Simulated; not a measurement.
C7H12CuNO⁺, that is Cu(acnac)(C2H4) with one electron fewer. The state is a doublet with charge 1. Geometry r2SCAN-D4/def2-SVP, that of the neutral singlet; atoms count from 1.

Cartesian coordinates in Å:
```
Cu -0.549 -0.975 -1.006
O -1.264 0.728 -0.480
C -0.696 1.478 0.382
C -1.395 2.788 0.680
C 0.499 1.197 1.067
C 1.285 0.027 0.937
C 2.509 -0.082 1.816
N 0.990 -0.970 0.120
H -1.693 2.839 1.739
H -0.726 3.643 0.490
H -2.289 2.880 0.049
H 0.852 1.952 1.775
H 3.034 0.882 1.890
H 3.212 -0.839 1.438
H 2.213 -0.370 2.839
H 1.671 -1.726 0.164
C -1.771 -1.743 -2.374
C -0.702 -2.609 -2.122
H -2.749 -1.901 -1.904
H -1.764 -1.076 -3.244
H 0.159 -2.650 -2.800
H -0.825 -3.474 -1.459
```

**Question.** Estimate the Mulliken populations from the PBE0/def2-TZVP orbitals of the program.

**Answer.** 
```
atom  charge (e)  spin (α − β)  d electrons
 Cu1        0.11          0.05         9.69
  O2       -0.29          0.21            –
  C3        0.35         -0.07            –
  C4       -0.39          0.00            –
  C5       -0.19          0.65            –
  C6        0.19         -0.19            –
  C7       -0.39          0.01            –
  N8       -0.19          0.39            –
  H9        0.17          0.00            –
 H10        0.17          0.00            –
 H11        0.18          0.00            –
 H12        0.20         -0.03            –
 H13        0.17          0.00            –
 H14        0.16          0.00            –
 H15        0.19         -0.01            –
 H16        0.26         -0.02            –
 C17       -0.17         -0.01            –
 C18       -0.23          0.00            –
 H19        0.17          0.00            –
 H20        0.17          0.00            –
 H21        0.17          0.00            –
 H22        0.17          0.00            –
```
Mulliken values and Mayer orders depend strongly on the basis.

**Question.** Where does the spin sit?

**Answer.** Summed by element: Cu 0.05, O 0.21, C 0.40, N 0.39, H -0.06, of 1 unpaired in all. Largest on single atoms: C5 0.65, N8 0.39, O2 0.21.

**Question.** And the Mayer bond orders between bonded heavy atoms (over 0.3)?

**Answer.** Cu1–O2 0.48 (1.92 Å); Cu1–N8 0.62 (1.91 Å); Cu1–C17 0.54 (1.99 Å); Cu1–C18 0.61 (1.98 Å); O2–C3 1.62 (1.28 Å); C3–C4 1.02 (1.51 Å); C3–C5 1.16 (1.41 Å); C5–C6 1.21 (1.42 Å); C6–C7 1.00 (1.51 Å); C6–N8 1.65 (1.32 Å); C17–C18 1.46 (1.40 Å).
